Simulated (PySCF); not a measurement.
Intended: C$_{2}$ClO$_{2}$Pt (SMILES [O+]#[C-]->[Pt+]([Cl])<-[C-]#[O+]), charge +1, singlet, geometry from GFN2-xTB (such geometries of metal compounds can be far from the true shape) (the multiplicity is a formal guess) (core potentials on Pt), DF-HF/def2-SVP run with PySCF.

Here is a job for PySCF.
```python
from pyscf import gto, scf

mol = gto.M(
    atom='''
Pt
Cl 1 2.034413
O  1 3.025399 2 133.844702
C  3 1.120825 2 23.394646 1 -0.000000
O  1 3.025399 4 89.330361 3 179.999999
C  5 1.120825 4 27.389515 3 180.000000
''',
    basis='def2-svp',
    ecp={'Pt': 'def2-svp'},
    verbose=4,
)

mf = scf.RHF(mol)
mf = mf.density_fit(auxbasis='def2-universal-jkfit')
mf.kernel()
```

The log (banner, timings and long lists left out):

```
Traceback (most recent call last):
  File "input.py", line 3, in <module>
  File "site-packages/pyscf/gto/mole.py", line 119, in M
  File "site-packages/pyscf/gto/mole.py", line 2604, in build
  File "site-packages/pyscf/gto/mole.py", line 2392, in nelec
RuntimeError: Electron number 63 and spin 0 are not consistent
Note mol.spin = 2S = Nalpha - Nbeta, not 2S+1
```

Question: Find the mistake and give the fix.

Answer: The charge was left out. The program stops before any SCF cycle: `RuntimeError: Electron number 63 and spin 0 are not consistent`. Mend: charge=1.
```diff
     ecp={'Pt': 'def2-svp'},
+    charge=1,
 )
```
The mended run converges to -802.79004 Eh.
